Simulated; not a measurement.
The numbers below are computed, except where a source is named.
The hassium anion Hs- inside a hard spherical wall (all orbitals vanish at R), configuration held at [Rn] 5f14 6d7 7s2 and not refilled when levels cross. Level of theory: scalar-relativistic Kohn-Sham, r2SCAN, spin-polarised, spherical densities, finite nucleus; open shells are filled with parallel spins first (spin-orbit coupling, left out, can overturn this in heavy ions); meta-GGA in the generalised Kohn-Sham scheme; Fermi nuclear charge, rms radius 5.97 fm (estimated from 0.836 A^(1/3) + 0.57 fm) (a radial shooting solver on a logarithmic mesh with Libxc functionals). Eigenvalues in eV for spin up, with the zero of energy where the potential of the charges vanishes at infinity; a dash marks a level that is unbound or too diffuse for the functional's potential to be trusted. A positive occupied level is held by the wall or, in an anion where self-interaction has pushed it up, behind a barrier. The pressure on the wall is -dE/dV.

R (bohr)	E (hartree)	kinetic (hartree)	e(6p)	e(5f)	e(7s)	e(6d)	e(7p, empty)	e(7d, empty)	pressure (GPa)
20	-42530.6277	54628.434	-42.506	-37.136	-3.027	-0.079	-	-	0.00485
8	-42530.6104	54628.451	-40.510	-35.189	-1.486	1.724	5.193	10.452	0.392
7	-42530.5923	54628.552	-39.872	-34.542	-1.010	2.277	6.191	13.246	1.37
6	-42530.5406	54628.833	-38.607	-33.234	-0.004	3.373	8.111	17.889	5.56
4	-42529.7713	54632.288	-30.249	-24.121	8.868	11.218	23.151	45.758	164
2.5	-42521.7010	54664.858	-1.831	8.660	65.344	46.670	106.54	160.44	6410
1.5	-42432.5909	54988.765	154.83	137.27	437.74	254.72	560.35	680.79	304000

Timing: 7 timed runs behind this needed 0.33 to 0.78 s of wall time each (median 0.37 s), on one thread of Intel Xeon Platinum 8375C. The hosts were shared with other jobs.
